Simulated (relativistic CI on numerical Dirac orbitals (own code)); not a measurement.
The 5-electron sequence from At LXXXI to Lr XCIX

Calculated at this level of theory: Dirac-Coulomb-Breit CI, separate exchange-only KLI orbitals for each configuration, QED by a radiative potential, unscaled Slater integrals (own radial code, finite nucleus).

Configuration list (outside the closed core 1s2): 2s2.2p, 2s.2p2, 2p3, 2p2.3s, 2p2.3p, 2p2.3d, 2s2.3s. Levels of other configurations are missing.

Energies above each ion's lowest level, in eV. Levels are followed by their leading LS label, which can pass from one level to another where the coupling changes.

| Ion | 2s2.2p 2P°_1/2 | 2s.2p2 4P_1/2 | 2s2.2p 2P°_3/2 | 2s.2p2 4P_3/2 | 2s.2p2 2D_5/2 | 2s.2p2 2P_1/2 | 2s.2p2 2D_3/2 |
| --- | --- | --- | --- | --- | --- | --- | --- |
| At LXXXI | 0 | 350.87 | 2790.7 | 3039.4 | 3082.8 | 3174.5 | 3175.8 |
| Rn LXXXII | 0 | 358.31 | 2950.6 | 3204.6 | 3248 | 3341.6 | 3342.8 |
| Fr LXXXIII | 0 | 366.44 | 3118.4 | 3378.3 | 3421.8 | 3517.3 | 3518.3 |
| Ra LXXXIV | 0 | 374.59 | 3294.5 | 3560.2 | 3603.8 | 3701.3 | 3702.1 |
| Ac LXXXV | 0 | 383.28 | 3479.3 | 3751.3 | 3794.9 | 3894.4 | 3895 |
| Th LXXXVI | 0 | 391.1 | 3673 | 3950.4 | 3994 | 4095.6 | 4096 |
| Pa LXXXVII | 0 | 400.28 | 3876.4 | 4160.5 | 4204 | 4307.8 | 4307.9 |
| Cm XCII | 0 | 443.36 | 5051.9 | 5365.5 | 5408.3 | 5523.5 | 5522.5 |
| Bk XCIII | 0 | 452.2 | 5322.7 | 5642.1 | 5684.7 | 5802.3 | 5801 |
| Cf XCIV | 0 | 460.6 | 5606.6 | 5931.4 | 5973.7 | 6093.8 | 6092.2 |
| Es XCV | 0 | 469.14 | 5904.6 | 6234.7 | 6276.7 | 6399.3 | 6397.4 |
| Fm XCVI | 0 | 477.05 | 6217.2 | 6551.9 | 6593.5 | 6718.8 | 6716.5 |
| Md XCVII | ? | ? | ? | ? | ? | ? | ? |
| No XCVIII | 0 | 492.93 | 6889.6 | 7233.2 | 7274 | 7404.6 | 7401.8 |
| Lr XCIX | 0 | 499.4 | 7250.9 | 7597.3 | 7637.7 | 7771 | 7767.9 |

(1) Fill in the row of Md XCVII.

The lowest level keeps the configuration 2s2.2p and J = 1/2 throughout.

Between Z = 100 and 103 the energy of 2s.2p2 4P_1/2 follows a local power law Z^1.5. For orientation: electrostatic splittings inside a shell grow about linearly with the screened charge, excitations that change n as its square, and fine structure as its fourth power; written in Z itself the exponents are larger, since the screened charge grows faster in proportion.

## Answers

(1) 2s2.2p 2P°_1/2 0, 2s.2p2 4P_1/2 485.14, 2s2.2p 2P°_3/2 6545.3, 2s.2p2 4P_3/2 6884.6, 2s.2p2 2D_5/2 6925.9, 2s.2p2 2P_1/2 7053.8, 2s.2p2 2D_3/2 7051.2 (eV).

Time and hardware: 15 timed runs behind this took 0.13 to 0.24 s of wall time each (median 0.16 s), on one thread (processor not recorded).
